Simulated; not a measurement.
Results of a calculation; reference values are marked as such.
Question: Excited configurations of Db2+: one electron is placed in a higher orbital outside [Rn] 5f14 6d2. The ground configuration is [Rn] 5f14 6d2 7s1. Code: a radial shooting solver on a logarithmic mesh with Libxc functionals. Model: Dirac Kohn-Sham, PBEsol, spin-unpolarised, spherical densities, finite nucleus; open shells are shared between the two j in proportion to 2j + 1; Fermi nuclear charge, rms radius 5.96 fm (estimated from 0.836 A^(1/3) + 0.57 fm). Excitation = E - E(ground); binding = E(ion) - E, where the ion is the core of charge +3; n* = 3/sqrt(2 binding) in atomic units, and the quantum defect is n - n*. Eigenvalue and <r> are those of j = l + 1/2.

| outer orbital | excitation (eV) | binding (eV) | n* | quantum defect | eigenvalue (eV) | <r> (bohr) |
|---|---|---|---|---|---|---|
| 6f | 16.390 | 8.086 | 3.892 | 2.108 | -6.327 | 5.473 |
| 7p | 7.725 | 16.750 | 2.704 | 4.296 | -12.995 | 3.782 |
| 7f | 19.075 | 5.400 | 4.762 | 2.238 | -4.441 | 9.585 |

Estimate the row for 7d.

Answer: excitation (eV) 14.623; binding (eV) 9.853; n* 3.525; quantum defect 3.475; eigenvalue (eV) -8.085; <r> (bohr) 5.528. The Delta-SCF ionisation energy is 24.476 eV (NIST Atomic Spectra Database: 23 eV, theoretical). Self-interaction in the functional shifts the binding energies and quantum defects, so they are the method's values and not measured ones. Spin polarisation and multiplet splitting are left out, so open shells lie too high by an amount that depends on their filling. Sharing an open shell by 2j + 1 raises it above the true ground level by a part of the spin-orbit splitting, which enters the differences from NIST.

Beside tabulated values, note that spin-unpolarised runs miss the spin-polarisation part of the exchange energy of open shells.

Timing: 6 timed runs behind this took 0.2 to 0.25 s of wall time each (median 0.21 s), on one thread (processor not recorded).
